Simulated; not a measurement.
The structure below was handed to an optimiser as a first guess. [BF3(CH3)]−, start shape: square pyramidal with the centre at the apex.

```xyz
8

B     -0.6745     0.0000     0.6048
C      0.7385     0.0000    -0.0540
H      1.5025     0.0000     0.7234
H      0.8511    -0.8898    -0.6734
H      0.8511     0.8898    -0.6734
F     -0.6745     1.2452     0.0242
F     -1.9197     0.0000     0.0242
F     -0.6745    -1.2452     0.0242
```
Charge -1, spin multiplicity 1.

Method: PBE-D3(BJ)/def2-TZVPD, restricted as run.

After 15 energy evaluations the energy has fallen by 1135.3 kJ/mol and the intended bonds are there, in a shape that is tetrahedral. The end point (C3v): first-order saddle, 167i cm⁻¹. The lowest imaginary mode moves mainly H4, H5, H3. The symmetry of the start probably held the run here.
Followed downhill from there, the structure relaxes by a further 6.94 kJ/mol and now the bonds are those of the previous point, in a shape that is tetrahedral (now against before: another conformation, F–B–C–H torsions 60° against 0/120°). The end point (C3v): minimum.

Final distances B1–C2 1.632 Å, B1–F6 1.440 Å, B1–F7 1.440 Å, B1–F8 1.440 Å; angles at B1 108, 108, 108, 111, 111, 111°.

Bonds are judged by distance (1.2 times the sum of covalent radii, 1.32 for bridging hydrogen, 1.5 where pieces are held stiffly; atoms across a flat four-ring of two O, N, S or halogen bridges, and doubly bridged s-block atoms, are not joined).
